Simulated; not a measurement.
Question: Coulomb parameter of the 3d shell of the iron ion Fe+ in the model configuration [Ar] 3d4 4s1 4p2, as a second difference U = [E(n + 0.5) + E(n - 0.5) - 2 E(n)] / (0.5)^2 with all orbitals relaxed. "Bare": the charge of the atom changes with n. "Screened": the 4p shell takes up the change at fixed total charge, which measures U(3d,3d) + U(4p,4p) - 2 U(3d,4p). Method: scalar-relativistic Kohn-Sham, r2SCAN, spin-unpolarised, spherical densities, finite nucleus; meta-GGA in the generalised Kohn-Sham scheme; Fermi nuclear charge, rms radius 3.7377 fm; computed with a radial shooting solver on a logarithmic mesh with Libxc functionals. Estimate both.

Answer: U(bare) = 16.738 eV, U(screened by 4p) = 6.308 eV, against the Slater integral F0(3d,3d) = 26.277 eV with frozen orbitals.

Cost: 5 timed runs behind this needed 0.09 s of wall time each, on one thread (processor not recorded).
